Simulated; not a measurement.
One geometry of MoO2(CH3)2 (C2H6MoO2), several levels of theory.

```yaml
crystal:
  periodic: [false, false, false]
  atoms:
    - {symbol: Mo, position_ang: [0.651094, 0.001827, 0.449813]}
    - {symbol: O, position_ang: [0.662264, 0.003693, 2.136711]}
    - {symbol: O, position_ang: [2.232754, 0.004909, -0.136795]}
    - {symbol: C, position_ang: [-0.312465, 1.741679, -0.213266]}
    - {symbol: H, position_ang: [0.154768, 2.659010, 0.179947]}
    - {symbol: H, position_ang: [-1.362811, 1.708610, 0.128828]}
    - {symbol: H, position_ang: [-0.277866, 1.772227, -1.316701]}
    - {symbol: C, position_ang: [-0.303277, -1.743520, -0.211997]}
    - {symbol: H, position_ang: [-0.359424, -1.711099, -1.315271]}
    - {symbol: H, position_ang: [-1.321234, -1.779602, 0.214741]}
    - {symbol: H, position_ang: [0.236188, -2.657734, 0.084001]}
basis:
  gaussian: {orbitals: def2-TZVPD, initial_orbitals: start.molden}
hamiltonian: {xc: r2scan, dispersion: d4}
scf: {omitted_lower_state_checks: [starts]}
output: {orbitals: {seedname: orbitals}}
```

The file start.molden holds the orbitals of an earlier run on this structure, at another level or in another basis.

```sh
$ dft run in.yaml --threads 4 --pin off --events-out ev --progress --plain --max-ram 3916MiB
```

It prints (some lines left out):

```
Functional definition: r2SCAN
1330 factors; their error is unknown
mean field evaluation 1: about -8125.2019 eV, gradient 7.1e0 eV
mean field evaluation 2: about -8125.3215 eV, gradient 1.2e-1 eV
mean field evaluation 4: about -8125.2908 eV, gradient 3.5e-4 eV
mean field -8125.29079875 eV, -298.5989293343 hartree, gradient 1.4e-5 eV, S^2 0.000000; 0 other end points of the search recorded, 0 dependent functions left out
reference -8125.29082033 eV, -298.5989301270 hartree; 24, 24 occupied and 224, 224 virtual orbitals, 1330 factors
Total energy: -8125.35157269 eV, -298.6011627353 hartree
Checks for a lower state left out: starts
```

Hardware: 4 threads of Arm Neoverse V2 on a shared host. Wall time 5.5 s.

First input, but with `gaussian: {orbitals: def2-TZVP, initial_orbitals: start.molden}`, `hamiltonian: {xc: {name: wB97M-V}}` (abridged; 8.5 s):

```
Functional definition: wB97M-V
mean field -8121.50774733 eV, -298.4599047587 hartree, gradient 2.6e-5 eV, S^2 0.000000
Total energy: -8121.50782271 eV, -298.4599075287 hartree
Checks for a lower state left out: starts
```

First input, but with `gaussian: {orbitals: def2-TZVP, initial_orbitals: start.molden}`, `hamiltonian: {xc: pbe, dispersion: d4}` (abridged; 1.9 s):

```
Functional definition: PBE
mean field -8121.29465616 eV, -298.4520738027 hartree, gradient 2.3e-5 eV, S^2 0.000000
Total energy: -8121.53990365 eV, -298.4610864816 hartree
Checks for a lower state left out: starts
```

As the first input, with `gaussian: {orbitals: def2-TZVP, initial_orbitals: start.molden}`, `hamiltonian: {xc: {name: LC-wPBE}}` (abridged; 2.4 s):

```
Functional definition: LC-wPBE
mean field -8123.00587569 eV, -298.5149599604 hartree, gradient 1.2e-5 eV, S^2 0.000000
Total energy: -8123.00587570 eV, -298.5149599608 hartree
Checks for a lower state left out: starts
```

As the first input, with `gaussian: {orbitals: def2-TZVP, initial_orbitals: start.molden}`, `correlation: {method: ccsd_t}` and without the key `hamiltonian` (abridged; 2.4 min):

```
Functional definition: HF
mean field -8070.06823323 eV, -296.5695374825 hartree, gradient 1.3e-6 eV, S^2 0.000000
4 core orbitals not correlated: weight in the atoms' cores, before any rotation towards them, 1.000 or more for the frozen orbitals, at most 0.000 for the correlated occupied ones
second order -37.52251505 eV of doubles, -0.00000000 eV of singles
cycle   1  -33.12295466 eV  change     4.4e0 eV  update   3.4e-1
cycle   2  -35.31801513 eV  change    -2.2e0 eV  update   2.7e-1
cycle   3  -35.77880625 eV  change   -4.6e-1 eV  update   4.6e-2
cycle   4  -35.78542544 eV  change   -6.6e-3 eV  update   2.3e-2
cycle   5  -35.77804073 eV  change    7.4e-3 eV  update   6.9e-3
cycle   6  -35.78170695 eV  change   -3.7e-3 eV  update   3.2e-3
cycle   7  -35.77949916 eV  change    2.2e-3 eV  update   1.8e-3
cycle   8  -35.77803670 eV  change    1.5e-3 eV  update   6.6e-4
cycle   9  -35.77876891 eV  change   -7.3e-4 eV  update   3.0e-4
cycle  10  -35.77910940 eV  change   -3.4e-4 eV  update   1.3e-4
cycle  11  -35.77894845 eV  change    1.6e-4 eV  update   7.2e-5
cycle  12  -35.77886456 eV  change    8.4e-5 eV  update   3.5e-5
cycle  13  -35.77897023 eV  change   -1.1e-4 eV  update   1.4e-5
cycle  14  -35.77893380 eV  change    3.6e-5 eV  update   6.1e-6
perturbative correction -2.16925507 eV, -0.0797186534 hartree
Total energy: -8108.01642210 eV, -297.9641077011 hartree
Checks for a lower state left out: starts
```

As the first input, with `gaussian: {orbitals: def2-TZVP, initial_orbitals: start.molden}`, `hamiltonian: {xc: {name: B97M-V}}` (abridged; 8.5 s):

```
Functional definition: B97M-V
mean field -8126.21313048 eV, -298.6328244000 hartree, gradient 1.3e-5 eV, S^2 0.000000
Total energy: -8126.21322420 eV, -298.6328278444 hartree
Checks for a lower state left out: starts
```

The first input with `hamiltonian: {xc: pbe, dispersion: d4}` (abridged; 2.7 s):

```
Functional definition: PBE
mean field -8121.34985419 eV, -298.4541022929 hartree, gradient 1.5e-5 eV, S^2 0.000000
Total energy: -8121.59510131 eV, -298.4631149582 hartree
Checks for a lower state left out: starts
```

Geometry: r2SCAN-D4/def2-SVP.

In the def2 sets Mo takes a core potential; there is no spin–orbit coupling. LC-ωPBE has ω = 0.4 bohr⁻¹. Correlated methods freeze 4 core orbitals; core or outer-core shells of Mo are correlated, in sets that lack core-valence functions. At CCSD(T)/def2-TZVP the test of the restricted singlet for broken spin symmetry was undecided.
